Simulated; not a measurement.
Consider the ligand exchange at the Si–C bond: `F[SiH](F)C[SiH3]` + `C[O][Zn][OH]` → `C[O][Zn][O][SiH3]` + `C[SiH](F)F`.

Program: an electronic-structure code. Geometries: PBE0-D4/def2-TZVP. ΔE: electronic, gas phase. CCSD(T)/CBS adds triple-zeta CCSD(T) − MP2 to the extrapolated MP2 energy (def2 sets, frozen cores). DFT in def2-TZVPP. B3LYP here is the variant with VWN-RPA as its local correlation; programs differ in this. Scalar relativity is left out up to krypton. Each species was taken in one conformer, which may not be the lowest.

```tsv
level	ΔE (kJ/mol)	difference from CCSD(T)/CBS
PBE-D4	-88.5	17.1
r2SCAN-D4	-102.9	2.7
PBE0-D4	-96.5	9.1
B3LYP-D4	-106.2	-0.6
ωB97X-V	-105.0	0.6
ωB97M-V	-103.5	2.1
B2PLYP	-111.4	-5.8
PBE	-91.5	14.1
r2SCAN	-103.6	2.0
PBE0	-99.1	6.5
B3LYP	-111.0	-5.4
HF/def2-TZVPP	-134.5	-28.9
MP2/def2-TZVPP	-107.6	-2.0
SCS-MP2/def2-TZVPP	-113.1	-7.5
CCSD/def2-TZVPP	-110.9	-5.3
CCSD(T)/def2-TZVPP	-107.2	-1.6
HF/def2-QZVPP	-135.9	-30.3
MP2/def2-QZVPP	-107.2	-1.6
SCS-MP2/def2-QZVPP	-112.7	-7.1
HF/CBS(def2)	-136.1	-30.5
MP2/CBS(def2)	-106.0	-0.4
CCSD/CBS(def2)	-109.3	-3.7
CCSD(T)/CBS	-105.6	0
```

Largest T1 diagnostic among the species: 0.017.

From PBE to PBE0 (25 % exact exchange), in def2-TZVPP and without D4, ΔE moves by −7.6 kJ/mol. In def2-TZVPP, CCSD(T) changes the Hartree–Fock value by +27.3 kJ/mol (the triples alone add +3.7 kJ/mol) and MP2 by +26.9 kJ/mol. The D4 term adds +4.8 kJ/mol with B3LYP and +2.6 kJ/mol with PBE0; it sums over pairs of atoms, weighted by their polarisabilities, and B3LYP, whose exchange is more repulsive, gets the larger term.

CCSD(T)/CBS has its own doubt, a few kJ/mol, so smaller differences from it don't rank the levels.

Wall times of runs on species here (8 to 11 atoms): PBE-D4/def2-TZVPP single point (4 runs), 1.8 to 2.8 s each on 2 to 4 threads, plus one NVIDIA H100 GPU for one of the runs; CCSD(T)/def2-TZVPP single point (2 runs), 13 s to 3 min each on 2 to 4 threads, plus one NVIDIA H100 GPU for one of the runs. They ran on AMD EPYC 7R13 or Arm Neoverse V1. The hosts and some GPUs were shared, and the program was a development build.
